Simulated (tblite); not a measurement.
C6H14Si3.
Cartesian coordinates in Å at the GFN2-xTB level; atoms count from 1:
```xyz
23
C6H14Si3 angstrom
C      2.8746    1.3897   -0.9679
C      2.3556    0.7249   -0.1159
C      1.6954   -0.0747    0.8804
Si     1.4118   -1.8390    0.1990
C      0.1721   -1.7313   -1.2319
Si    -1.4650   -0.8772   -0.7903
C     -1.1103    0.8503   -0.0682
C     -2.4091    1.5618    0.3020
Si     0.0769    0.7899    1.4164
H      3.3479    1.9727   -1.7002
H      2.3495   -0.1408    1.7531
H      0.8859   -2.6793    1.2842
H      2.6913   -2.4007   -0.2614
H      0.6399   -1.1974   -2.0587
H     -0.0415   -2.7329   -1.5995
H     -2.1969   -1.6828    0.2001
H     -2.3091   -0.7492   -1.9915
H     -0.6181    1.4394   -0.8497
H     -3.0745    1.6332   -0.5570
H     -2.2157    2.5696    0.6665
H     -2.9327    1.0180    1.0853
H     -0.5167    0.0315    2.5289
H      0.3837    2.1513    1.8864
```

Level: GFN2-xTB in tblite, geometry and Hessian alike; calculated harmonic values, unscaled, isolated species. This tight-binding method is rough: wavenumbers can miss measured ones by several per cent, in bad cases by 10 to 20. Modes of hydrogen on silicon can be 10 to 20 % off. One conformer, not necessarily the lowest.

Harmonic wavenumbers (cm⁻¹): 51.6, 60.0, 114.1, 130.8, 161.1, 190.9, 200.4, 222.9, 248.8, 254.7, 316.7, 375.0, 400.4, 455.6, 465.5, 475.8, 544.8, 551.7, 556.5, 577.9, 608.0, 618.1, 650.9, 653.5, 656.7, 702.5, 747.0, 769.5, 778.3, 784.0, 802.0, 809.3, 824.4, 842.1, 991.2, 1013.3, 1037.0, 1045.4, 1048.8, 1085.9, 1131.7, 1147.8, 1186.0, 1269.3, 1424.6, 1457.5, 1515.8, 1518.0, 2169.3, 2180.9, 2191.8, 2199.3, 2205.8, 2215.7, 2272.4, 2913.1, 2932.2, 2981.3, 2999.6, 3002.1, 3010.0, 3028.0, 3393.5.

A = 1204, B = 873.3, C = 667.9 MHz; mass 170.040 u (most abundant isotopes); point group C1, symmetry number 1.

Task: What is the zero-point energy?

Result: Half the sum of the wavenumbers: 36584 cm⁻¹ = 437.65 kJ/mol.

Task: Give the ideal-gas entropy at 350 K and 1 bar in the rigid-rotor, harmonic-oscillator model (classical rotation).

Result: Translation 176.24, rotation 129.63, vibration 200.52: S = 506.4 J/(mol K).

Task: And Cp and H(350 K) − H(0)?

Result: Cp = 254.57 J/(mol K), of which vibrations give 221.31 (their classical limit is 63 R = 523.8); H(350 K) − H(0) = 50.13 kJ/mol without the zero-point energy, 38.49 from vibrations.

Task: Blend soft modes into free rotors: weight 1/[1 + (100 cm⁻¹/ν̃)⁴] for the oscillator and the rest for a rotor with moment μB/(μ + B), μ = h/(8π²ν), B = 10⁻⁴⁴ kg m². What vibrational entropy results?

Result: 188.75 J/(mol K) in place of 200.52, which changes −T·S at 350 K by +4.12 kJ/mol.

Task: How do the functions run with temperature in this model?

Result: 
```
 T (K)  S (J/(mol K))  Cp (J/(mol K))  H − H(0) (kJ/mol)  G − H(0) (kJ/mol)  ln q(vib)
   150          350.0           126.4              11.39             -41.11       3.57
   250          430.9           195.5              27.51             -80.20       7.14
298.15          467.9           225.6              37.66            -101.84       8.94
   400          542.0           279.1              63.48            -153.33      12.78
   600          670.1           352.1             127.15            -274.91      20.16
   900          826.9           420.2             243.86            -500.36      30.30
```

q(vib) and H(0) count from the zero-point level.

Task: Which modes carry the vibrational entropy at 350 K?

Result: 51.6 cm⁻¹: 21.22; 60.0 cm⁻¹: 19.97; 114.1 cm⁻¹: 14.68; 130.8 cm⁻¹: 13.57; 161.1 cm⁻¹: 11.89; 190.9 cm⁻¹: 10.54 J/(mol K); the other 57 give 108.63 together.

Task: What must be added to the electronic energy to get the Gibbs energy at 350 K and 1 bar?

Result: ZPE + [H(350 K) − H(0)] − T·S = 437.65 + 50.13 − 177.24 = 310.54 kJ/mol.

Hindered rotation and anharmonicity are outside this model. Other conformers, if any are populated, would add a mixing term that is left out. The structure is chiral; the term R ln 2 for an equal mix with its mirror image is left out.

Timing: the GFN2-xTB harmonic vibrations run behind this (23 atoms in its input) took 1.5 s of wall time on one thread of Arm Neoverse V1. The host was shared with other jobs.
